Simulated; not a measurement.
The numbers below are computed, except where a source is named.
All-electron atom: Ru2+ in [Kr] 4d6. Level of theory: Dirac Kohn-Sham, PBE, spin-unpolarised, spherical densities, finite nucleus; open shells fill j = l - 1/2 first; Fermi nuclear charge, rms radius 4.4809 fm (a radial shooting solver on a logarithmic mesh with Libxc functionals).

Unscreened Slater integrals over Kohn-Sham orbitals (eV). Large and small components are both included. Empty in this configuration: 5s1/2.

\begin{tabular}{lr}
integral & value \\ \hline
F0(4d5/2,4d5/2) & 16.114 \\
F2(4d5/2,4d5/2) & 8.0091 \\
F4(4d5/2,4d5/2) & 5.2133 \\
F0(4d5/2,4d3/2) & 16.197 \\
F2(4d5/2,4d3/2) & 8.0505 \\
G2(4d5/2,4d3/2) & 8.0474 \\
G4(4d5/2,4d3/2) & 5.2390 \\
F0(4d5/2,4p3/2) & 18.316 \\
F2(4d5/2,4p3/2) & 8.9151 \\
G1(4d5/2,4p3/2) & 11.124 \\
G3(4d5/2,4p3/2) & 6.7737 \\
F0(4d5/2,4p1/2) & 18.484 \\
G3(4d5/2,4p1/2) & 6.6955 \\
F0(4d5/2,5s1/2) & 10.629 \\
G2(4d5/2,5s1/2) & 2.0939 \\
F0(4d3/2,4d3/2) & 16.281 \\
F2(4d3/2,4d3/2) & 8.0936 \\
F0(4d3/2,4p3/2) & 18.438 \\
F2(4d3/2,4p3/2) & 9.0071 \\
G1(4d3/2,4p3/2) & 11.270 \\
G3(4d3/2,4p3/2) & 6.8650 \\
F0(4d3/2,4p1/2) & 18.610 \\
G1(4d3/2,4p1/2) & 11.163 \\
F0(4d3/2,5s1/2) & 10.649 \\
G2(4d3/2,5s1/2) & 2.0453 \\
F0(4p3/2,4p3/2) & 21.670 \\
F2(4p3/2,4p3/2) & 11.374 \\
F0(4p3/2,4p1/2) & 21.955 \\
G2(4p3/2,4p1/2) & 11.498 \\
F0(4p3/2,5s1/2) & 11.108 \\
G1(4p3/2,5s1/2) & 0.80632 \\
F0(4p1/2,4p1/2) & 22.255 \\
F0(4p1/2,5s1/2) & 11.142 \\
G1(4p1/2,5s1/2) & 0.76798 \\
F0(5s1/2,5s1/2) & 8.8991 \\
\end{tabular}

Cost: the run behind this took 0.16 s on one thread (processor not recorded).
